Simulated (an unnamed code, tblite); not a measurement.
Cost and result up the ladder for W(C6H5CF3)(CO)3 (C10H5F3O3W) (22 atoms). Charge 0, multiplicity 1. Geometry: PBE-D4/def2-SVP.

Cartesian coordinates in Å:
```
W -0.759 0.297 -0.571
C 0.842 -0.352 1.030
C 0.713 -0.398 2.533
F -0.269 -1.243 2.921
F 0.449 0.825 3.046
F 1.865 -0.832 3.106
C 1.310 0.833 0.376
C 1.519 0.853 -1.037
C 1.156 -0.293 -1.809
C 0.705 -1.494 -1.175
C 0.503 -1.500 0.237
H 1.525 1.727 0.977
H 1.885 1.763 -1.529
H 1.253 -0.262 -2.903
H 0.449 -2.378 -1.773
H 0.099 -2.392 0.732
C -1.760 0.680 -2.255
O -2.309 0.891 -3.264
C -1.510 2.000 0.144
O -1.901 3.006 0.590
C -2.415 -0.588 0.102
O -3.351 -1.144 0.523
```

The unnamed code on 2 threads of AMD EPYC 7R13 on a shared host and a share (18 GiB) of an NVIDIA H100 80GB HBM3; xTB runs through tblite. Times are rough, summed over both states, and most runs start from the orbitals of an earlier one. PBE-QIDH/def2-TZVP serves as the yardstick here, not as an exact answer. The other state is a triplet at its own geometry.

In the def2 sets W takes a core potential; there is no spin–orbit coupling. The xTB rows come from tblite. LC-ωPBE has ω = 0.4 bohr⁻¹. Correlated methods freeze 16 core orbitals; core or outer-core shells of W are correlated, in sets that lack core-valence functions. Single mean-field runs in def2-TZVP are fitted with def2-universal-jkfit.

Second-order perturbation terms are unreliable where d shells bring near-degenerate states, and here MP2/def2-TZVP lies more than 0.4 eV from the median of the functionals without such a term.

Correlated methods converge slowly with the basis.

xTB has no spin-polarisation term.

| level | functions | wall time |
| --- | --- | --- |
| GFN1-xTB | 83 | – |
| GFN2-xTB | 78 | – |
| PBE0-D4/def2-TZVP (with forces) | 566 | 15 s |
| r2SCAN-D4/def2-TZVP | 566 | 15 s |
| PBE-D4/def2-TZVP (with forces) | 566 | 16 s |
| PBE-QIDH/def2-TZVP | 566 | 16 s |
| r2SCAN0-D4/def2-TZVP | 566 | 16 s |
| LC-ωPBE/def2-TZVP | 566 | 17 s |
| MP2/def2-TZVP | 566 | 18 s |
| RPA@PBE/def2-TZVP | 566 | 30 s |

Task: Estimate what each level gives for the triplet − singlet (eV).

Result: 
```
                          level  triplet − singlet (eV)  difference from PBE-QIDH/def2-TZVP (eV)                                                                            remarks
                       GFN1-xTB                    2.51                                    -0.03                                                                                  –
                       GFN2-xTB                    2.33                                    -0.21                                                                                  –
PBE0-D4/def2-TZVP (with forces)                    2.23                                    -0.31                                                                                  –
            r2SCAN-D4/def2-TZVP                    2.16                                    -0.37                                                                                  –
 PBE-D4/def2-TZVP (with forces)                    2.25                                    -0.29                                                                                  –
             PBE-QIDH/def2-TZVP                    2.54                                     0.00                                           test for broken spin undecided (singlet)
           r2SCAN0-D4/def2-TZVP                    2.13                                    -0.41                                                                                  –
              LC-ωPBE/def2-TZVP                    2.02                                    -0.52                                                                                  –
                  MP2/def2-TZVP                    3.35                                     0.82  spin-contaminated (⟨S²⟩ 2.13) (triplet), test for broken spin undecided (singlet)
              RPA@PBE/def2-TZVP                    2.28                                    -0.25                                           test for broken spin undecided (singlet)
```
